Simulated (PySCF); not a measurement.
These are PBE-D3(BJ)/def2-TZVP // PBE-D3(BJ)/def2-SVP (PySCF) values and carry that method's errors. Isolated molecules, 0 K electronic values unless said otherwise. Delta-SCF ions had no search for a lower state. Excitations are Tamm–Dancoff values on a coarser integration grid. The basis has no diffuse functions, so Rydberg states are missing or too high.

Reference species: [Ga(F)3(N(CH3)3)] (neutral, multiplicity 1).

The vertical ionisation energy (Delta-SCF) is 10.51 eV and the LUMO is -1.29 eV. The T1 excitation (TDA) is 6.25 eV.

Changed species: [Ga(F)3(NH3)] (adduct with NH3; the reference has adduct with N(CH3)3).

What does the change do to the vertical ionisation energy (Delta-SCF), LUMO and T1 excitation (TDA)?

the vertical ionisation energy (Delta-SCF) goes up by 1.23 eV, to 11.74 eV; the LUMO falls by 0.47 eV, to -1.76 eV; the T1 excitation (TDA) rises by 0.15 eV, to 6.40 eV.
